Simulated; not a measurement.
Results of a calculation; reference values are marked as such.
Gd VIII, configuration [Xe] 4f3 (not the ground configuration). Code: a radial shooting solver on a logarithmic mesh with Libxc functionals. Model: scalar-relativistic Kohn-Sham, r2SCAN, spin-polarised, spherical densities, finite nucleus; open shells are filled with parallel spins first (spin-orbit coupling, left out, can overturn this in heavy ions); meta-GGA in the generalised Kohn-Sham scheme; Fermi nuclear charge, rms radius 5.1569 fm.

X-ray form factor f0, the Fourier transform of the density (f0(0) = 57):

sin(theta)/lambda (1/angstrom),f0 (electrons)
0.05,56.538
0.1,55.206
0.15,53.158
0.2,50.605
0.25,47.780
0.3,44.889
0.4,39.474
0.5,34.935
0.6,31.224
0.8,25.431
1,21.151
1.25,17.567
1.5,15.232
2,11.646

The run behind this took 0.25 s of wall time on one thread (processor not recorded).
